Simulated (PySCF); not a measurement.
# ZnCl2(NMe3)2: computed shieldings and shifts

ZnCl2(NMe3)2, C6H18Cl2N2Zn, point group C1.

Geometry (Å), atoms numbered from 1 in this order:
```xyz
29

Zn    0.9524    0.0266    0.6059
Cl    0.5928    0.1620    2.8026
Cl    2.8079   -0.0699   -0.6258
N     0.0034    1.8017   -0.0943
C    -1.3458    1.9205    0.4521
C     0.8753    2.8385    0.4686
C     0.0137    1.8655   -1.5535
H    -1.7736    2.9216    0.2571
H    -1.3099    1.7348    1.5350
H    -2.0022    1.1698   -0.0112
H     0.8936    2.7355    1.5627
H     1.8958    2.6949    0.0863
H     0.5160    3.8480    0.1949
H     1.0283    1.6425   -1.9141
H    -0.6741    1.1124   -1.9640
H    -0.3043    2.8612   -1.9148
N    -0.0073   -1.8034    0.0961
C    -0.0292   -1.9944   -1.3522
C     0.8906   -2.7767    0.7277
C    -1.3423   -1.8879    0.6815
H    -0.3450   -3.0203   -1.6181
H     0.9749   -1.7957   -1.7531
H    -0.7346   -1.2858   -1.8096
H     1.8998   -2.6562    0.3092
H     0.9330   -2.5760    1.8076
H     0.5374   -3.8106    0.5556
H    -1.2855   -1.6123    1.7442
H    -2.0171   -1.1831    0.1746
H    -1.7634   -2.9055    0.5794
```

GIAO calculations in PySCF 2.14.0 with density-fitted response routines on the PBE0-D3(BJ)/def2-SVP structure: isolated species, non-relativistic, equivalent atoms averaged; basis pcSseg-1 (pcSseg-2 on Zn).

Problem. Give the isotropic shieldings (ppm) with B3LYP, PBE, PBE0.

Solution. 
```tsv
atoms	environment	B3LYP	PBE	PBE0
Zn1	Zn bonded to 2 Cl, 2 N	1511	1434	1527
Cl2/Cl3	chlorine bonded to Zn	1078	1062	1088
N4/N17	nitrogen bonded to 3 C, Zn	214.2	209.7	222.9
C5/C6/C7/C18/C19/C20	carbon bonded to N, 3 H	130.8	130.8	136.8
H8/H9/H10/H11/H12/H13/H14/H15/H16/H21/H22/H23/H24/H25/H26/H27/H28/H29	hydrogen on a carbon bonded to N	28.90	28.68	28.79
HOMO–LUMO gap (eV)	–	7.25	5.57	7.82
```

Problem. And the chemical shifts, against references computed in the same way?

Solution. 
```tsv
atoms	nucleus, reference	B3LYP	PBE	PBE0
Cl2/Cl3	35Cl, HCl	-148	-128	-145
N4/N17	15N, NH3	49.3	55.3	42.8
C5/C6/C7/C18/C19/C20	13C, TMS	48.4	49.2	47.6
H8/H9/H10/H11/H12/H13/H14/H15/H16/H21/H22/H23/H24/H25/H26/H27/H28/H29	1H, TMS	2.49	2.52	2.47
```

Problem. Which part of the shielding of Zn1 depends on the functional?

Solution. Diamagnetic: B3LYP 2535, PBE 2536, PBE0 2535 ppm; paramagnetic: B3LYP -1024, PBE -1102, PBE0 -1008 ppm. The diamagnetic part, set mainly by inner electrons, hardly moves; the paramagnetic part goes with low-lying magnetically allowed excitations and carries the spread.

The averaged H atoms aren't alike in the static structure (σ from 28 to 30 ppm); the average presumes fast exchange among these sites. Experimental scales use liquid or dissolved standards, which lie at an offset from isolated NH3 (liquid NH3: subtract about 20 ppm).

Wall time of the runs with 29 atoms in the input: B3LYP/pcSseg-1 Zn:pcSseg-2 NMR shielding, 45 s; PBE/pcSseg-1 Zn:pcSseg-2 NMR shielding, 53 s; PBE0/pcSseg-1 Zn:pcSseg-2 NMR shielding, 60 s. They ran on 2 threads of AMD EPYC 9R45. This isn't a like-for-like benchmark. The hosts were shared with other jobs, which can slow a run.
